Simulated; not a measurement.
Values are calculated unless marked as measured or tabulated.
Excited configurations of Sg+: one electron is placed in a higher orbital outside [Rn] 5f14 6d3 7s1. The ground configuration is [Rn] 5f14 6d3 7s2. Code: a radial shooting solver on a logarithmic mesh with Libxc functionals. Model: non-relativistic Kohn-Sham, SCAN, spin-polarised, spherical densities, point nucleus; open shells are filled with parallel spins first (spin-orbit coupling, left out, can overturn this in heavy ions); meta-GGA in the generalised Kohn-Sham scheme; relativity is left out, which matters for an element this heavy. Excitation = E - E(ground); binding = E(ion) - E, where the ion is the core of charge +2; n* = 2/sqrt(2 binding) in atomic units, and the quantum defect is n - n*.

[
 {"outer orbital": "6f", "excitation (eV)": "9.230", "binding (eV)": "3.759", "n*": "3.805", "quantum defect": "2.195", "eigenvalue (eV)": "-2.528", "<r> (bohr)": "7.491"},
 {"outer orbital": "7p", "excitation (eV)": "2.258", "binding (eV)": "10.731", "n*": "2.252", "quantum defect": "4.748", "eigenvalue (eV)": "-8.135", "<r> (bohr)": "3.932"},
 {"outer orbital": "7d", "excitation (eV)": "7.547", "binding (eV)": "5.443", "n*": "3.162", "quantum defect": "3.838", "eigenvalue (eV)": "-4.002", "<r> (bohr)": "6.302"},
 {"outer orbital": "7f", "excitation (eV)": "10.434", "binding (eV)": "2.555", "n*": "4.615", "quantum defect": "2.385", "eigenvalue (eV)": "-1.888", "<r> (bohr)": "13.29"}
]

The Delta-SCF ionisation energy is 12.989 eV (NIST Atomic Spectra Database: 17.1 eV, semi-empirical). Self-interaction in the functional shifts the binding energies and quantum defects, so they are the method's values and not measured ones. Relativity is left out here, which matters for elements this heavy. Open shells are spherical and high-spin; term and fine-structure splittings are not resolved.

Cost: 6 timed runs behind this took 0.26 to 1.4 s of wall time each (median 0.27 s), on one thread (processor not recorded).
